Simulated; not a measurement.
Compare A (`CN1[SiH2][SiH]1F`) with its isomer B (`F[SiH]1C[SiH2]N1`).

Isolated molecules relaxed with PBE0-D4/def2-TZVP; ΔE leaves out vibrations. CCSD(T)/CBS adds triple-zeta CCSD(T) − MP2 to the extrapolated MP2 energy (def2 sets, frozen cores). DFT in def2-TZVPP. B3LYP here is the variant with VWN-RPA as its local correlation; programs differ in this.

Task: Which is lower in electronic energy at CCSD(T)/CBS, and by how much? (Estimate.)

Result: The calculation gave: B, by 48.8 kcal/mol.

Task: Give E(B) − E(A) in kcal/mol with B3LYP, CCSD/def2-TZVPP, r2SCAN-D4, ωB97M-V, CCSD(T)/def2-TZVPP, CCSD(T)/def2-SVP, PBE0-D4. (An estimate is asked.)

Result: Computed: B3LYP -44.5, CCSD/def2-TZVPP -48.6, r2SCAN-D4 -46.6, ωB97M-V -49.1, CCSD(T)/def2-TZVPP -47.9, CCSD(T)/def2-SVP -43.1, PBE0-D4 -45.7. None reverses the order clearly.

Task: Does the order hold for the free energy at 298.15 K (harmonic terms from PBE0-D4)? (Estimate.)

Result: Computed: Yes: G(B) − G(A) = -48.0 kcal/mol.

Largest T1 diagnostic: 0.013.

At CCSD(T), def2-SVP lies +5.7 kcal/mol from the extrapolated value and def2-TZVPP +1.0 kcal/mol. Leaving LDA and LC-ωPBE aside and taking each functional with its dispersion term where it has one, the values, not all of them listed here, spread over 7.1 kcal/mol, from ωB97M-V to revPBE-D4. LDA lies −2.1 kcal/mol from PBE without D4.

Wall-clock times of runs on species here (11 atoms): revPBE-D4/def2-TZVPP single point (2 runs), 2.2 to 3.6 s each; PBE0-D4/def2-TZVPP single point (2 runs), 3.6 to 6 s each; wB97M-V/def2-TZVPP single point (2 runs), 14 to 21 s each; CCSD(T)/def2-TZVPP single point (2 runs), 3 to 4.3 min each. They ran on 4 threads of Arm Neoverse N1 or Arm Neoverse V1 (where recorded). Some hosts were shared, so the times are rough. The program was a development build.
